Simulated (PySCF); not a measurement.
B(F)3(HOMe) (CH4BF3O), SMILES CO.FB(F)F (of its parts, which are bonded in the computed structure), neutral, multiplicity 1.

Coordinates come from a r2SCAN-D4/def2-SVP optimisation. The structure was generated by enumeration; whether it is a known compound was not checked.

Computed with PySCF with TDA-M06-2X/def2-SVPD.

Vertical excitations. Gas-phase values at a fixed geometry.

| state | energy (eV) | λ (nm) | f | main pairs |
|---|---|---|---|---|
| S1 | 8.70 | 142 | 0.001 | HOMO→LUMO 88 % |
| S2 | 10.08 | 123 | 0.002 | HOMO−2→LUMO 82 % |
| S3 | 10.22 | 121 | 0.043 | HOMO→LUMO+1 84 % |
| S4 | 10.45 | 119 | 0.000 | HOMO−1→LUMO 82 % |
| S5 | 10.85 | 114 | 0.006 | HOMO−3→LUMO 39 %, HOMO→LUMO+3 18 %, HOMO−4→LUMO 12 % |
| S6 | 10.97 | 113 | 0.016 | HOMO→LUMO+3 28 %, HOMO−3→LUMO 17 %, HOMO−4→LUMO 15 %, HOMO→LUMO+2 8 % |
| S7 | 11.13 | 111 | 0.006 | HOMO−4→LUMO 53 %, HOMO−3→LUMO 25 % |
| S8 | 11.19 | 111 | 0.138 | HOMO−2→LUMO+1 51 %, HOMO→LUMO+2 15 % |
| S9 | 11.29 | 110 | 0.011 | HOMO→LUMO+2 32 %, HOMO→LUMO+3 27 %, HOMO−2→LUMO+1 16 %, HOMO→LUMO+4 5 % |
| S10 | 11.40 | 109 | 0.044 | HOMO−6→LUMO 26 %, HOMO−7→LUMO 24 %, HOMO−5→LUMO 13 %, HOMO→LUMO+3 9 % |
| T1 | 8.38 | 148 | 0 | HOMO→LUMO 80 % |
| T2 | 9.77 | 127 | 0 | HOMO−2→LUMO 72 % |
| T3 | 9.93 | 125 | 0 | HOMO→LUMO+1 67 % |
| T4 | 10.38 | 119 | 0 | HOMO−1→LUMO 79 % |
Triplets are in the Tamm–Dancoff approximation.
